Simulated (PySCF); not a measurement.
## A computed series M(CO3)

Computed with PySCF 2.14.0, PBE0, def2-SVP on the ligands, density fitting, scalar-relativistic core potentials, no spin-orbit coupling, vacuum. Each member is relaxed from one template within its symmetry. Distances are means of the shortest metal–ligand contacts, charges and spins Mulliken's. lcecp potentials hold a fixed number of 4f electrons in the core, out of states, spins and gaps.

```
metal  basis on the metal  point group  M–CO3 (Å)  charge on M (e)  dipole (D)  strongest infrared band, degenerate modes summed (cm⁻¹)  unstable modes (below −25 cm⁻¹)
   Ra   CRENBL with ECP78          C2v      2.393             1.14       14.72                                                     1853                                0
```

**Question.** Order these by the M–CO3 distance, lowest first.
A. Ce, lcecp-0-SVP with ECP48
B. Hg, def2-SVP with ECP60
C. Tm, lcecp-0-SVP with ECP59
D. Gd, lcecp-0-SVP with ECP54
E. Sm, lcecp-0-SVP with ECP52

**Answer.** C (2.149), D (2.189), B (2.205), E (2.209), A (2.264).

**Question.** What else do they give?

**Answer.** 
```
metal      basis on the metal  point group  M–CO3 (Å)  charge on M (e)  dipole (D)  strongest infrared band, degenerate modes summed (cm⁻¹)  unstable modes (below −25 cm⁻¹)
   Ce  lcecp-0-SVP with ECP48          C2v      2.264             0.99       13.42                                                     1869                                0
   Sm  lcecp-0-SVP with ECP52          C2v      2.209             0.96       13.36                                                     1869                                0
   Gd  lcecp-0-SVP with ECP54          C2v      2.189             0.97       13.38                                                     1868                                0
   Tm  lcecp-0-SVP with ECP59          C2v      2.149             0.95       13.49                                                     1864                                0
   Hg     def2-SVP with ECP60           Cs      2.205             0.40        5.14                                                     1947                                0
```

From Ce to Tm the M–CO3 distance shrinks by 0.12 Å, the lanthanide contraction.

Moved off a saddle point of the template and relaxed again: Hg. One start shape was tried for each, so a minimum needn't be the lowest isomer. Oxidation states forced by the potential, rare, strongly oxidising or of another configuration in reality: Ce(CO3), Gd(CO3).

Run times: 18 timed runs behind this (inputs of 5 atoms) took 6.2 to 83 s of wall time each (median 20 s), on 2 threads of various Arm Neoverse and Intel Xeon processors. The hosts were shared with other jobs.
